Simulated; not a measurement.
At+, 84 electrons, occupied as [Hg] 6p4. Calculated with a radial shooting solver on a logarithmic mesh with Libxc functionals: scalar-relativistic Kohn-Sham, LDA (Slater exchange, Perdew-Wang correlation), spin-polarised, spherical densities, point nucleus; open shells are filled with parallel spins first (spin-orbit coupling, left out, can overturn this in heavy ions); hard spherical wall at 5 bohr.

Local quantities along the radius. ELF = 1/(1 + alpha^2) is the electron localisation function; alpha = (tau - tau_W)/tau_unif compares the Pauli kinetic energy density with that of the uniform gas (summed over spins); r v_xc is r times the local exchange-correlation potential of spin up (hartree bohr). tau is taken from the large components.

| r (bohr) | ELF | alpha | r v_xc |
|---|---|---|---|
| 0.0009132 | 1.000 | 0.02126 | -0.09696 |
| 0.001055 | 1.000 | 0.02228 | -0.1088 |
| 0.001218 | 0.999 | 0.02351 | -0.1219 |
| 0.001407 | 0.999 | 0.02502 | -0.1364 |
| 0.001624 | 0.999 | 0.02688 | -0.1524 |
| 0.001861 | 0.999 | 0.02905 | -0.1689 |
| 0.002149 | 0.999 | 0.03190 | -0.1879 |
| 0.002482 | 0.999 | 0.03550 | -0.2085 |
| 0.002867 | 0.998 | 0.04012 | -0.2307 |
| 0.003311 | 0.998 | 0.04612 | -0.2544 |
| 0.003824 | 0.997 | 0.05403 | -0.2795 |
| 0.004416 | 0.996 | 0.06468 | -0.3056 |
| 0.0051 | 0.994 | 0.07932 | -0.3325 |
| 0.00589 | 0.990 | 0.09988 | -0.3597 |
| 0.006802 | 0.984 | 0.1295 | -0.3866 |
| 0.007855 | 0.971 | 0.1730 | -0.4125 |
| 0.009072 | 0.946 | 0.2385 | -0.4368 |
| 0.01048 | 0.897 | 0.3382 | -0.4589 |
| 0.0121 | 0.807 | 0.4886 | -0.4787 |
| 0.01397 | 0.667 | 0.7059 | -0.4965 |
| 0.01614 | 0.507 | 0.9853 | -0.5143 |
| 0.01849 | 0.390 | 1.250 | -0.5339 |
| 0.02135 | 0.336 | 1.407 | -0.5615 |
| 0.02466 | 0.358 | 1.341 | -0.5997 |
| 0.02848 | 0.450 | 1.106 | -0.6495 |
| 0.03289 | 0.579 | 0.8526 | -0.7075 |
| 0.03799 | 0.687 | 0.6743 | -0.7672 |
| 0.04387 | 0.739 | 0.5936 | -0.8210 |
| 0.05066 | 0.726 | 0.6142 | -0.8623 |
| 0.05851 | 0.637 | 0.7550 | -0.8886 |
| 0.06757 | 0.486 | 1.028 | -0.9051 |
| 0.07804 | 0.367 | 1.314 | -0.9274 |
| 0.09012 | 0.365 | 1.318 | -0.9739 |
| 0.1041 | 0.485 | 1.031 | -1.048 |
| 0.1202 | 0.635 | 0.7578 | -1.131 |
| 0.1388 | 0.709 | 0.6404 | -1.192 |
| 0.1603 | 0.668 | 0.7050 | -1.211 |
| 0.1837 | 0.504 | 0.9925 | -1.194 |
| 0.2121 | 0.319 | 1.462 | -1.177 |
| 0.245 | 0.322 | 1.452 | -1.217 |
| 0.2829 | 0.508 | 0.9837 | -1.318 |
| 0.3267 | 0.676 | 0.6916 | -1.419 |
| 0.3774 | 0.716 | 0.6293 | -1.462 |
| 0.4358 | 0.641 | 0.7479 | -1.430 |
| 0.5033 | 0.466 | 1.071 | -1.347 |
| 0.5813 | 0.325 | 1.441 | -1.270 |
| 0.6713 | 0.364 | 1.321 | -1.252 |
| 0.7753 | 0.544 | 0.9163 | -1.277 |
| 0.8953 | 0.657 | 0.7229 | -1.290 |
| 1.034 | 0.635 | 0.7576 | -1.262 |
| 1.194 | 0.523 | 0.9550 | -1.202 |
| 1.379 | 0.405 | 1.212 | -1.138 |
| 1.593 | 0.375 | 1.292 | -1.097 |
| 1.825 | 0.452 | 1.102 | -1.079 |
| 2.107 | 0.592 | 0.8304 | -1.063 |
| 2.434 | 0.690 | 0.6701 | -1.026 |
| 2.811 | 0.703 | 0.6504 | -0.9522 |
| 3.246 | 0.622 | 0.7797 | -0.8373 |
| 3.749 | 0.420 | 1.175 | -0.6786 |
| 4.329 | 0.126 | 2.633 | -0.4630 |

On this mesh the ELF has minima near r = 0.021, 0.090, 0.21, 0.58, 1.6 bohr, which separate the shells, and maxima near 0.044 (0.74), 0.14 (0.71), 0.38 (0.72), 0.90 (0.66), 2.8 (0.70).

Time and hardware: the run behind this took 0.41 s (wall time) on one thread (processor not recorded).
